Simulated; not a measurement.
Program: an electronic-structure code.

Input file:

```yaml
crystal:
  periodic: [false, false, false]
  atoms:
    - { symbol: B, position_ang: [0.183285, -1.39908, -0.760905] }
    - { symbol: Cl, position_ang: [1.9152, -1.188111, -0.130319] }
    - { symbol: Cl, position_ang: [0.120677, -2.274032, -2.363825] }
    - { symbol: Cl, position_ang: [-0.9475, -2.061264, 0.523078] }
    - { symbol: H, position_ang: [-0.30739, 0.644639, -0.250133] }
    - { symbol: O, position_ang: [-0.342477, 0.035408, -1.055321] }
    - { symbol: H, position_ang: [0.743301, 1.248908, 1.52741] }
    - { symbol: "N", position_ang: [-0.201377, 1.380927, 1.200085] }
    - { symbol: H, position_ang: [0.077619, 0.427563, -1.812651] }
    - { symbol: H, position_ang: [-0.443126, 2.350926, 1.32039] }
    - { symbol: H, position_ang: [-0.798111, 0.834114, 1.802093] }
basis:
  gaussian: { orbitals: def2-SVP }
hamiltonian:
  xc: hf
neb:
  order_check: false
  images: 5
  f_tol: 0.05
  max_iterations: 8
  final_atoms:
    - { symbol: B, position_ang: [-0.66125211, -1.95028697, -1.43747365] }
    - { symbol: Cl, position_ang: [2.47055347, 0.84921472, -0.08417949] }
    - { symbol: Cl, position_ang: [0.50181156, -2.89009439, -2.38609997] }
    - { symbol: Cl, position_ang: [-2.34587045, -2.47030294, -1.36658835] }
    - { symbol: H, position_ang: [-0.8103581, 0.99537576, 1.00803912] }
    - { symbol: O, position_ang: [-0.30119452, -0.86249344, -0.77466272] }
    - { symbol: H, position_ang: [1.46366417, 1.28696543, 0.62935965] }
    - { symbol: "N", position_ang: [-0.18096443, 1.6380597, 1.46213486] }
    - { symbol: H, position_ang: [0.61407338, -0.60607701, -0.82802173] }
    - { symbol: H, position_ang: [-0.54379521, 2.56705001, 1.32845184] }
    - { symbol: H, position_ang: [-0.20656676, 1.44258714, 2.44894245] }
  initial_path: idpp
  optimiser: cg
```

Run as:

```bash
$ dft run input.yaml --threads 2 --pin off --max-ram 3072MiB --backend cpu --events-out ev --progress --plain --runs-dir out
```

Q: What happens when this is run?

A: The input was rejected before any iteration.

```
Error: YAML parse error: error: line 37 column 14: unknown variant `cg`, expected one of quadratic_models, fire, lbfgs
  --> <input>:37:14
   |
35 |     - { symbol: H, position_ang: [-0.20656676, 1.44258714, 2.44894245] }
36 |   initial_path: idpp
37 |   optimiser: cg
   |              ^ unknown variant `cg`, expected one of quadratic_models, fire, lbfgs
```

Run time: the run behind this (11 atoms in its input) lasted 0.04 s of wall time on 2 threads of AMD EPYC 7B13 (Zen 3). The host was shared with other jobs. The program was a development build.
